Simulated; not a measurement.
Problem. All-electron atom: Am36+ in [Kr] 4d10 4f13. All-electron calculation, non-relativistic Kohn-Sham, PBE, spin-polarised, spherical densities, point nucleus; open shells are filled with parallel spins first (spin-orbit coupling, left out, can overturn this in heavy ions); relativity is left out, which matters for an element this heavy. Program: a radial shooting solver on a logarithmic mesh with Libxc functionals. Some entries of the table are withheld. Estimate them.

orbital,occ.,eigenvalue (Ry),<1/r> (bohr^-1)
1s down,1,-7979.698,94.44
1s up,1,-7979.698,94.44
2s up,1,-1463.619,22.43
2s down,1,-1463.610,22.43
2p up,3,-1420.590,22.48
2p down,3,-1420.585,22.48
3s up,1,-434.4621,8.880
3s down,1,-434.3307,8.882
3p up,3,-413.3164,8.847
3p down,3,-413.1978,8.849
3d up,5,-373.9088,8.801
3d down,5,-373.8248,8.803
4s up,1,-169.4375,4.127
4s down,1,-169.3163,4.125
4p up,3,-159.5120,4.060
4p down,3,-159.3896,4.058
4d up,5,(1),3.931
4d down,5,(2),3.929
4f up,7,-115.6382,3.735
4f down,6,-115.4872,3.734
5s up,0,-88.89180,2.228
5s down,0,-88.84336,2.227
5p up,0,-84.38726,2.178
5p down,0,-84.33950,2.177

Solution. 
(1) 4d up eigenvalue (Ry): -141.0567
(2) 4d down eigenvalue (Ry): -140.9285

Cost: the run behind this took 0.17 s of wall time on one thread (processor not recorded).
